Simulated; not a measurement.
Reactions of CH3IOZn (`O[CH2][Zn][I]`).

Gas-phase electronic energies from the program, PBE0-D4/def2-TZVP geometries. CCSD(T)/CBS is the MP2 limit (def2-TZVPP, def2-QZVPP) plus CCSD(T) − MP2 in def2-TZVPP, frozen cores. This one scheme is used for every species, atoms too. For atomizations the MP2-based limit and the directly extrapolated one differ by several kJ/mol either way, and by 10 to 25 for some Ge, Se and Sn compounds, so smaller differences from it don't rank the levels. DFT in def2-TZVPP. No spin–orbit coupling; open shells (•) take unrestricted orbitals. Spin–orbit coupling would lower the free atoms: a little for C, O; strongly for I. def2 core potentials past Kr. For I outer-core shells are correlated without core-valence functions, so the limit isn't a true one: a few kJ/mol of doubt a bond, and 10 to 20 or more in all where bonds break to atoms. Scalar relativity is left out up to krypton. One conformer a species, not always the lowest.

```csv
reaction,ωB97M-V (kcal/mol),HF/CBS(def2) (kcal/mol),CCSD(T)/CBS(def2) (kcal/mol)
`O[CH2][Zn][I]` + H₂ → `O[CH2][ZnH]` + HI,34.9,37.8,37.8
`O[CH2][Zn][I]` + NH₃ → `[NH2][Zn][CH2]O` + HI,34.2,40.3,35.0
`O[CH2][Zn][I]` → C• + 3 H• + I• + O• + Zn (atom),500.5,347.8,504.2
`O[CH2][Zn][I]` + CH₄ → `[CH3][Zn][CH2]O` + HI,44.8,53.9,46.3
`O[CH2][Zn][I]` + H₂S → `O[CH2][Zn][SH]` + HI,15.8,20.2,16.6
`O[CH2][Zn][I]` + HI → `[I][Zn][I]` + CH₃OH,-44.6,-55.8,-47.4
`O[CH2][Zn][I]` + H–F → `O[CH2][Zn][F]` + HI,18.4,20.7,20.3
```

Largest T1 diagnostic: 0.017, for Zn (atom).

Wall-clock times of runs on species here (2 to 9 atoms): CCSD(T)/def2-TZVPP single point (7 runs), 0.1 to 6.5 s each on 2 threads; PBE0-D4/def2-TZVP vibrational analysis (12 runs), 0.15 to 85 s each on 2 to 4 threads. They ran on various AMD EPYC, Arm Neoverse and Intel Xeon processors (where recorded). Some hosts were shared with other jobs. The program was a development build.
